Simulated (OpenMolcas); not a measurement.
## OpenMolcas run: Pa4+

Pa4+ with 6 ligands (fluoride, chloride on the axis) in tetragonal octahedral coordination (D4h) at 2.21 Å, the axial distance 2.661 Å. A charge of +0.333 e stands 2.8 Å behind each ligand. Ligand basis ANO-RCC-VDZP. With inversion symmetry the input lists one of each pair of outer charges.

Input:

```
&GATEWAY
Coord
7

Pa 0.0 0.0 0.0
F 2.210000 0.000000 0.000000
F 0.000000 2.210000 0.000000
F -2.210000 0.000000 0.000000
F 0.000000 -2.210000 0.000000
Cl 0.000000 0.000000 2.660840
Cl 0.000000 0.000000 -2.660840
Basis=Pa.ANO-RCC-VDZP,Cl.ANO-RCC-VDZP,F.ANO-RCC-VDZP
Group=XYZ
NoMove
AngMom=0.0 0.0 0.0
AMFI
RICD
XField
3 Angstrom 0
5.010000 0.000000 0.000000 0.333333
0.000000 5.010000 0.000000 0.333333
0.000000 0.000000 5.460840 0.333333
&SEWARD
&RASSCF
FileOrb=start.orb
Symmetry=2
Spin=2
nActEl=1 0 0
Inactive=40 41
Ras2=0 7
CIRoot=7 7 1
SDav=7
CIMx=300
Iter=150 100
PrWF=0.3
OrbListing=Nothing
MaxOrb=0
LevShft=1.0
>>> COPY $Project.JobIph JOB001
&RASSI
NrOfJobIphs=1 7
1 2 3 4 5 6 7
IphNames
JOB001
EJob
SpinOrbit
DIPRint=1.0
SOCoupling=1000.0
Subsets=2
Property=9
'ANGMOM' 1 'ANGMOM' 2 'ANGMOM' 3 'MLTPL  1' 1 'MLTPL  1' 2 'MLTPL  1' 3
'AMFI' 1 'AMFI' 2 'AMFI' 3
SOProperty=3
'ANGMOM' 1 'ANGMOM' 2 'ANGMOM' 3
```

Launched by
```bash
OMP_NUM_THREADS=1 MOLCAS_MEM=2457 MOLCAS_PROJECT=a pymolcas a.inp > a.log  # once for each step of the input, in one work folder
```

A driver script runs the steps one by one and writes start.orb anew before each from the orbitals found so far.

Output, cut to the results:

```
--- SEWARD ---
Basis set label: PA.ANO-RCC...8S7P5D3F1G.

      Electronic valence basis set:
      ------------------
      Associated Effective Charge  91.000000 au
      Associated Actual Charge     91.000000 au
      Nuclear Model: Point charge

      Shell  nPrim  nBasis  Cartesian Spherical Contaminant
         s      27       8        X
         p      24       7        X
         d      18       5                 X
         f      14       3                 X
         g       6       1                 X
                  Relativistic Douglas-Kroll-Hess integrals:
                    - DKH order of Hamiltonian: 2
                    - DKH order of Properties : 0
                  Atomic mean-field integrals
--- RASSCF ---
Wave function specifications:
      -----------------------------

      Number of closed shell electrons         162
      Number of electrons in active shells       1
      Max number of holes in RAS1 space          0
      Max nr of electrons in RAS3 space          0
      Number of inactive orbitals               81
      Number of active orbitals                  7
      Number of secondary orbitals              88
      Spin quantum number                      0.5
      State symmetry                             2
Orbital specifications:
      -----------------------

      Symmetry species                           1   2
                                                ag  au
      Frozen orbitals                            0   0
      Inactive orbitals                         40  41
      Active orbitals                            0   7
      RAS1 orbitals                              0   0
      RAS2 orbitals                              0   7
      RAS3 orbitals                              0   0
      Secondary orbitals                        48  40
      Deleted orbitals                           0   0
      Number of basis functions                 88  88
      Number of CSFs                             7
      Number of root(s) required                 7
      Iter CI   SX   CI       RASSCF       Energy    max ROT     max BLB   max BLB  Level Ln srch  Step   QN
          iter iter root      energy       change     param      element    value   shift minimum  type update
 Nr of preliminary CI iterations:   1
      Total energies have been shifted. Add               -28000.00 au
        1   1   10    0  -497.97822908    0.00E+00  -7.47E-02   25  64 1 -2.83E-01*  0.73   0.00    SX    NO
        2   1   10    0  -498.75186240   -7.74E-01* -5.29E-02   40  52 1  1.59E-01*  0.68   0.00    SX    NO
        3   1    9    0  -498.86051284   -1.09E-01*  2.32E-02   40  52 1  7.31E-02*  0.76   0.00    SX    NO
        4   1    9    0  -498.88152498   -2.10E-02*  1.14E-02   40  52 1  3.63E-02*  0.77   0.00    SX    NO
        5   1    9    0  -498.88735163   -5.83E-03*  1.26E-02   40  52 1  1.88E-02*  0.78   2.20    LS   YES
        6   1    9    0  -498.88983937   -2.49E-03*  3.06E-03   41  58 2 -6.49E-03*  0.79   1.09    QN   YES
        7   1    8    0  -498.89013787   -2.99E-04*  1.88E-03   41  58 2 -3.20E-03*  0.79   1.62    LS   YES
        8   1    8    0  -498.89018935   -5.15E-05*  6.45E-04   22  61 2 -2.32E-03*  0.79   1.02    QN   YES
        9   1    8    0  -498.89023069   -4.13E-05* -6.72E-04   41  45 2  9.26E-04*  0.79   1.44    QN   YES
       10   1    7    0  -498.89024176   -1.11E-05* -3.47E-04   41  45 2  4.10E-04*  0.79   1.26    QN   YES
       11   1    7    0  -498.89024340   -1.64E-06* -1.33E-04   35  80 2  1.74E-04*  0.79   1.38    QN   YES
       12   1    6    0  -498.89024371   -3.09E-07* -3.61E-05   30  54 1 -6.65E-05   0.79   1.24    QN   YES
       13   1    5    0  -498.89024375   -4.02E-08*  1.56E-05   30  54 1 -3.44E-05   0.79   1.34    QN   YES
       14   1    5    0  -498.89024376   -7.55E-09   6.93E-06   30  54 1 -1.23E-05   0.79   1.29    QN   YES
      Convergence after 14 iterations
       15   1    5    0  -498.89024376   -1.34E-09   6.93E-06   34  80 1 -5.06E-06   0.79   1.29    QN   YES
      Natural orbitals and occupation numbers for root  1
      sym 2:  -0.000000   1.000000   0.000000   0.000000   0.000000   0.000000  -0.000000
      Natural orbitals and occupation numbers for root  2
      sym 2:   1.000000  -0.000000   0.000000  -0.000000   0.000000   0.000000  -0.000000
      Natural orbitals and occupation numbers for root  3
      sym 2:   0.000000   0.000000   1.000000  -0.000000   0.000000  -0.000000  -0.000000
...
--- RASSI ---
SPIN-FREE ENERGIES:
  (Shifted by EMIN (a.u.) =     -28498.9055709389)

 SF State       Relative EMIN(au)   Rel lowest level(eV)    D:o, cm**(-1)

     1             0.0000000000        0.0000000000              0.0000
     2             0.0074014946        0.2014049282           1624.4403
     3             0.0074014946        0.2014049282           1624.4403
     4             0.0120071187        0.3267303450           2635.2580
     5             0.0172170764        0.4685005170           3778.7115
     6             0.0316315333        0.8607378699           6942.3191
     7             0.0316315333        0.8607378699           6942.3191
     Dipole printing threshold changed to   1.00000000E+00
Eigenvalues of complex Hamiltonian:
   -----------------------------------
  (Shifted by EMIN (a.u.) =     -28498.9055709389)

 SO State       Relative EMIN(au)   Rel lowest level(eV)    D:o, cm**(-1)

     1            -0.0110207523        0.0000000000              0.0000
     2            -0.0110207523        0.0000000000              0.0000
     3            -0.0025251419        0.2311773352           1864.5710
     4            -0.0025251419        0.2311773352           1864.5710
     5             0.0062229366        0.4692246774           3784.5523
     6             0.0062229366        0.4692246774           3784.5523
     7             0.0159101998        0.7328285399           5910.6608
     8             0.0159101998        0.7328285399           5910.6608
     9             0.0247447858        0.9732298720           7849.6283
    10             0.0247447858        0.9732298720           7849.6283
    11             0.0328786329        1.1945631255           9634.8014
    12             0.0328786329        1.1945631255           9634.8014
    13             0.0410795900        1.4177225368          11434.7034
    14             0.0410795900        1.4177225368          11434.7034
...
```

Spin-orbit levels above the lowest (labels of D4, the rotations of D4h):

| E (cm-1) | Degeneracy | Label | 2S+1 | J | |mJ| (%) | g |
| --- | --- | --- | --- | --- | --- | --- |
| 0.0 | 2 | E3/2 | 2 | 2.61 | 3/2 (82) | 1.04 1.04 1.10 |
| 1865 | 2 | E1/2 | 2 | 2.57 | 1/2 (96) | 0.22 2.31 2.31 |
| 3785 | 2 | E3/2 | 2 | 2.69 | 5/2 (73) | 0.38 0.38 2.63 |
| 5911 | 2 | E3/2 | 2 | 3.54 | 5/2 (60) | 1.85 3.46 3.46 |
| 7850 | 2 | E1/2 | 2 | 3.45 | 1/2 (89) | 0.47 3.87 3.87 |
| 9635 | 2 | E3/2 | 2 | 3.32 | 3/2 (51) | 0.29 2.80 2.80 |
| 11435 | 2 | E1/2 | 2 | 3.41 | 7/2 (84) | 0.44 0.44 6.36 |

No measured value stands beside these numbers; the geometry is a model, was not optimised and need not be the one that this ion takes.

The RASSCF and RASSI steps took 22 s on 1 thread of Intel(R) Xeon(R) Platinum 8259CL CPU @ 2.50GHz (Skylake/Cascade Lake) (shared host); the integral step is not counted.
